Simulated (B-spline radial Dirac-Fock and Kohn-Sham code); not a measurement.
These are calculated numbers from a B-spline atomic structure program; the model is Dirac-Fock densities.

Q: This computed X-ray form factor belongs to an atom or ion in its tabulated ground configuration. Which?

| sin θ/λ (Å⁻¹) | f₀ |
| --- | --- |
| 0.07 | 45.868 |
| 0.09 | 45.783 |
| 0.12 | 45.615 |
| 0.15 | 45.400 |
| 0.18 | 45.140 |
| 0.26 | 44.236 |
| 0.37 | 42.538 |
| 0.95 | 29.461 |
| 1.14 | 25.463 |

A: Tl³⁵⁺, with 46 electrons in [Kr] 4d10. f₀ tends to the number of electrons as s goes to zero, which the first rows give only roughly, and the rate of fall reflects the nuclear charge, 81.

Q: This computed X-ray form factor belongs to an atom or ion in its tabulated ground configuration. Which?

```csv
sin θ/λ (Å⁻¹),f₀
0.05,63.316
0.06,63.022
0.08,62.291
0.1,61.389
0.45,39.516
0.58,33.734
0.94,22.927
3.2,6.387
5.21,3.882
```

A: Dy²⁺, with 64 electrons in [Xe] 4f10. f₀ tends to the number of electrons as s goes to zero, which the first rows give only roughly, and the rate of fall reflects the nuclear charge, 66.

Q: This computed X-ray form factor belongs to an atom or ion in its tabulated ground configuration. Which?

```csv
sin θ/λ (Å⁻¹),f₀
0.06,51.836
0.13,51.238
0.2,50.225
0.3,48.139
0.46,43.621
0.87,30.294
1.62,16.997
2,14.371
4.61,5.161
```

A: Os²⁴⁺, with 52 electrons in [Kr] 4d10 4f6. f₀ tends to the number of electrons as s goes to zero, which the first rows give only roughly, and the rate of fall reflects the nuclear charge, 76.

Q: This computed X-ray form factor belongs to an atom or ion in its tabulated ground configuration. Which?

```tsv
sin θ/λ (Å⁻¹)	f₀
0.05	5.000
0.1	4.999
0.7	4.971
0.8	4.962
1	4.941
2.5	4.653
3	4.513
3.5	4.357
4	4.189
```

A: No⁹⁷⁺, with 5 electrons in [He] 2s2 2p1. f₀ tends to the number of electrons as s goes to zero, which the first rows give only roughly, and the rate of fall reflects the nuclear charge, 102.
